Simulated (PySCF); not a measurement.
Ligand exchange on a metal centre used in film growth or etching (Zr Cl-CH3). Gas-phase values, no solvent. One relaxed conformer stands for each flexible species; it need not be the lowest.

The numbers are results of PySCF with PBE-D3(BJ)/def2-TZVP // BP86-D3(BJ)/def2-SVP, not measurements. All candidates: neutral, multiplicity 1. 

dipole moment: 0.00 D
HOMO–LUMO gap: 4.79 eV
LUMO: -3.55 eV

Q: Identify which member has these values.
A. [Zr(CH3)4]
B. [Zr(Cl)(CH3)3]
C. [Zr(Cl)4]

A: C, [Zr(Cl)4]. The others give [Zr(CH3)4]: 0.00 D, 4.32 eV, -1.78 eV; [Zr(Cl)(CH3)3]: 1.71 D, 4.03 eV, -2.45 eV
